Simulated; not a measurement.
All-electron atom: Db II in [Rn] 5f14 6d2 7s2 (the NIST ground configuration). All-electron calculation, scalar-relativistic Kohn-Sham, LDA (Slater exchange, Perdew-Wang correlation), spin-polarised, spherical densities, finite nucleus; open shells are filled with parallel spins first (spin-orbit coupling, left out, can overturn this in heavy ions); Fermi nuclear charge, rms radius 5.96 fm (estimated from 0.836 A^(1/3) + 0.57 fm). Program: a radial shooting solver on a logarithmic mesh with Libxc functionals.

Radial electron density D(r) = 4 pi r^2 rho(r):

r (bohr)  D(r) (e/bohr)   spin D(r)
0.002684          114.6  -0.0000221
0.003125          126.7  -0.0000305
0.003667          138.5  -0.0000438
0.004269          148.1  -0.0000627
0.00501           155.5  -0.0000924
0.00588           159.4   -0.000137
0.006845          159.4   -0.000197
0.008032          155.7   -0.000283
0.009351          149.6   -0.000390
0.01097           142.3   -0.000521
0.01288           137.3   -0.000642
0.01499           137.7   -0.000685
0.01759           145.9   -0.000517
0.02048           161.4   0.0000710
0.02403           183.0     0.00153
0.0282            203.4     0.00439
0.03283           214.4     0.00901
0.03853           211.8      0.0163
0.04486           197.1      0.0255
0.05264           178.4      0.0360
0.06177           170.4      0.0443
0.07191           179.8      0.0458
0.08439           200.6      0.0366
0.09904           212.4      0.0168
0.1153            200.2    -0.00364
0.1353            168.5     -0.0115
0.1575            143.9     0.00545
0.1848            143.2      0.0425
0.2169            158.1      0.0697
0.2525            158.9      0.0587
0.2963            131.1      0.0174
0.345             92.79  -0.0000688
0.4048            66.29      0.0488
0.4751            60.67       0.134
0.5531            61.65       0.157
0.649             56.56      0.0733
0.7556            45.77     -0.0340
0.8867            33.94     -0.0255
1.041             24.70       0.192
1.211             17.92       0.537
1.422             12.07       0.892
1.655             7.761        1.09
1.942             4.720        1.09
2.279             2.962       0.917
2.653             1.983       0.671
3.113             1.267       0.409
3.625            0.7408       0.215
4.253            0.3489      0.0883
4.991            0.1287      0.0283
5.811           0.03830     0.00746
6.819          0.007791     0.00136
7.939          0.001223    0.000202
9.316         0.0001167   0.0000194

D(r) has 5 maxima, at r = 0.00637, 0.0347, 0.0990, 0.237, 0.544 bohr, and minima at 0.0138, 0.0613, 0.171, 0.468 bohr, inside which lie 1.80, 10.63, 30.26, 63.20 electrons.

The run behind this took 0.27 s of wall time on one thread (processor not recorded).
